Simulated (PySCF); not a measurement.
**Static response to an electric field**

Compound: Au(NCMe)(SiH3), C2H6AuNSi (singlet state).
Structure used (PBE0-D3(BJ)/def2-SVP), in Å, numbered top down from 1:
```
atom  x, y, z in Å
Au1   -0.0193    0.0129   -1.3294
N2     0.0045   -0.0066    0.8360
C3     0.0233   -0.0169    1.9892
C4     0.0439   -0.0319    3.4369
H5     0.2646    0.9751    3.8186
H6     0.8168   -0.7282    3.7924
H7    -0.9343   -0.3552    3.8206
Si8   -0.0443    0.0337   -3.6553
H9     1.2958    0.3606   -4.2507
H10   -1.0038    1.0454   -4.2149
H11   -0.4472   -1.2890   -4.2435
```

Level: CAM-B3LYP/def2-SVPD (PySCF), static field, nuclei fixed, core orbitals frozen in the response. The polarisability tensor in these axes (au):

```
x    75.40  -0.01   0.92
y    -0.01  75.40  -0.67
z     0.92  -0.67 148.16
```

**Question.** Give the principal values, the mean and the anisotropy Δα = √{½[(α1 − α2)² + (α2 − α3)² + (α1 − α3)²]}.

**Answer.** Principal values 75.39, 75.39 and 148.18 au; mean 99.66 au = 14.77 Å³ = 16.43 × 10⁻⁴⁰ C²·m²/J; Δα = 72.79 au (73 % of the mean).

**Question.** What is the dipole moment, and where does it point?

**Answer.** (0.13, -0.09, 9.82) D, 9.83 D in size, pointing from the negative to the positive side. Measured along this direction, the outermost atoms are H10, H11 and H9 at the negative end and H5, H7 and H6 at the positive end.

**Question.** What depolarisation ratio follows for Rayleigh scattering of linearly polarised light, taking the static tensor?

**Answer.** ρ = 3Δα²/(45ᾱ² + 4Δα²) = 15895.2/(446902 + 21193.5) = 0.034.

**Question.** What would n − 1 = 2πNα be for an ideal gas of these molecules at 400 K and 1 atm, electronic part alone?

**Answer.** N = p/kT = 1.8347 × 10¹⁹ cm⁻³, so n − 1 = 2π × N × 14.77 × 10⁻²⁴ cm³ = 1702 × 10⁻⁶ at long wavelengths, for an ideal gas.

**Question.** What molar refraction does this α imply?

**Answer.** Lorentz–Lorenz: R = (4π/3)N_A α = 2.5225 cm³/(mol·Å³) × 14.77 Å³ = 37.3 cm³/mol, in the limit of long wavelengths.

Geometry: PBE0-D3(BJ)/def2-SVP; no solvent, vibrations or thermal averaging. Atoms past krypton carry effective core potentials; spin–orbit coupling is left out.

Run time: the TDDFT CAM-B3LYP/def2-SVPD run behind this (11 atoms in its input) took 51 s (wall time) on one thread (processor not recorded).
